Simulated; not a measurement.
Reaction (formal exchange of groups at the Si–Si bond): `[SiH3][Si]1(Cl)CN1` + `C#CCC` → `C#CCC[SiH3]` + `Cl[SiH]1CN1`

Program: an electronic-structure code. Geometries: PBE0-D4/def2-TZVP. ΔE: electronic, gas phase. CCSD(T)/CBS is the MP2 limit (def2-TZVPP, def2-QZVPP) plus CCSD(T) − MP2 in def2-TZVPP, frozen cores. Functionals use def2-TZVPP. B3LYP here is the variant with VWN-RPA as its local correlation; programs differ in this. One conformer a species, not always the lowest.

`[SiH3][Si]1(Cl)CN1`:

Cartesian coordinates in Å:
```
Si -1.108 0.838 -1.521
Si -0.116 -0.521 0.081
Cl -0.849 -2.443 -0.044
C 1.503 -0.339 0.917
N 0.263 0.138 1.607
H -0.467 2.176 -1.471
H -0.915 0.231 -2.862
H -2.561 0.958 -1.236
H 1.948 -1.263 1.287
H 2.234 0.438 0.710
H 0.068 -0.214 2.531
```

`C#CCC`:

```xyz
10

C    -1.627    0.501   -1.530
C    -0.644    0.495   -0.840
C     0.536    0.464    0.007
C     0.551   -0.729    0.960
H    -2.495    0.513   -2.145
H     1.427    0.446   -0.629
H     0.587    1.398    0.577
H     1.453   -0.713    1.575
H    -0.317   -0.708    1.620
H     0.529   -1.668    0.404
```

`C#CCC[SiH3]`:

```xyz
13

C     0.678   -0.578    3.028
C     0.173   -0.212    2.003
C    -0.412    0.216    0.743
C     0.408   -0.228   -0.474
Si   -0.333    0.317   -2.112
H     1.120   -0.899    3.941
H    -1.431   -0.181    0.673
H    -0.512    1.307    0.751
H     1.425    0.169   -0.397
H     0.506   -1.318   -0.476
H     0.512   -0.151   -3.243
H    -1.703   -0.244   -2.271
H    -0.430    1.801   -2.166
```

`Cl[SiH]1CN1`:

Cartesian coordinates in Å:
```
Cl -1.045 -2.010 1.175
Si 0.194 -0.915 -0.028
C -0.352 0.742 -0.548
N 0.773 0.601 0.445
H 1.098 -1.841 -0.729
H -0.074 1.237 -1.475
H -1.311 1.078 -0.155
H 0.717 1.107 1.314
```

| level | ΔE (eV) |
| --- | --- |
| PBE-D4 | 0.33 |
| ωB97X-V | 0.20 |
| r2SCAN | 0.25 |
| PBE0 | 0.28 |
| B3LYP | 0.23 |
| SCS-MP2/def2-TZVPP | 0.14 |
| MP2/def2-QZVPP | 0.15 |
| MP2/CBS(def2) | 0.15 |

Q: What does CCSD(T)/CBS give? (Estimate.)

A: Computed: +0.20 eV. The listed levels differ from it by 0.13, 0.00, 0.05, 0.08, 0.03, -0.06, -0.05, -0.05 eV.

Largest T1 diagnostic among the species: 0.012.

From PBE to PBE0 (25 % exact exchange), in def2-TZVPP and without D4, ΔE moves by −0.04 eV.

CCSD(T)/CBS has its own doubt, a few kJ/mol and more with outer-core shells, so smaller differences from it don't rank the levels.

Wall-clock times of runs on species here (8 to 13 atoms): PBE-D4/def2-TZVPP single point (4 runs), 1.5 to 3.1 s each; PBE0-D4/def2-TZVPP single point (4 runs), 1.4 to 3.6 s each; wB97X-V/def2-TZVPP single point (4 runs), 3.7 to 9 s each; PBE0-D4/def2-TZVP relaxation (4 runs), 8.5 to 37 s each; CCSD(T)/def2-TZVPP single point (4 runs), 36 s to 2.8 min each; PBE0-D4/def2-TZVP vibrational analysis (2 runs), 62 s to 2.3 min each. They ran on 2 to 4 threads of various Arm Neoverse and Intel Xeon processors. The hosts were shared with other jobs. The program was a development build.
